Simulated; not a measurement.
Energy profile

The step: CH₅BO₃ ([CH3][O][B]([OH])[OH]) + H₂ → BH₃O₂ ([OH][BH][OH]) + CH₄O ([CH3][OH]); bonds formed: B1–H7, O2–H6; bonds broken: B1–O2, H6–H7 (atoms numbered as in the saddle structure below).

B1  (-0.124, 0.879, 0.214)
O2  (0.426, -0.280, -0.707)
C3  (0.163, -1.632, -0.346)
O4  (-0.784, 0.399, 1.332)
O5  (-0.699, 1.932, -0.476)
H6  (1.247, 0.317, -0.077)
H7  (1.236, 1.178, 0.553)
H8  (0.794, -2.272, -0.962)
H9  (0.370, -1.806, 0.712)
H10  (-0.886, -1.856, -0.539)
H11  (-1.494, 0.990, 1.589)
H12  (-0.248, 2.151, -1.292)
(Å)

Electronic energies by CCSD(T) at an estimated basis limit (MP2 extrapolated from triple and quadruple zeta, plus CCSD(T) − MP2 in triple zeta), on PBE0-D4/def2-TZVP structures; CH7BO3, closed shell; no counterpoise correction. Program: an electronic-structure code. Basis: def2-TZVPP and def2-QZVPP. Cores are frozen in the correlated methods. Extrapolation: Hartree–Fock as exp(−7.88 √X), correlation as X^−2.97.

(1) Give the profile in eV, counted from the separated reactants. (Judge from chemistry; the value comes from the calculation.)

No T1 diagnostic of these runs exceeds 0.013.

## Answers

(1) Computed:
```json
{"point": "separated: CH5BO3 (linked as [CH3][O][B]([OH])[OH]; B1, O2, C3, O4, O5, H8, H9, H10, H11, H12; singlet) + H2 (H6, H7; singlet)", "eV": "0.000"}
{"point": "start structure", "eV": "-0.045"}
{"point": "saddle", "eV": "2.388"}
{"point": "end structure", "eV": "0.883"}
{"point": "separated: BH3O2 (linked as [OH][BH][OH]; B1, O4, O5, H7, H11, H12; singlet) + CH4O (linked as [CH3][OH]; O2, C3, H6, H8, H9, H10; singlet)", "eV": "1.080"}
```

For scale, one of the runs: CCSD(T)/def2-TZVPP, 253 basis functions, launched by `dft run in.yaml --threads 8 --pin off --events-out ev --progress --plain --max-ram 19148MiB`. Hardware: 8 CPU threads of an Intel Xeon 6975P-C, shared host. Wall time 23 s; peak host memory 6.6 GiB.
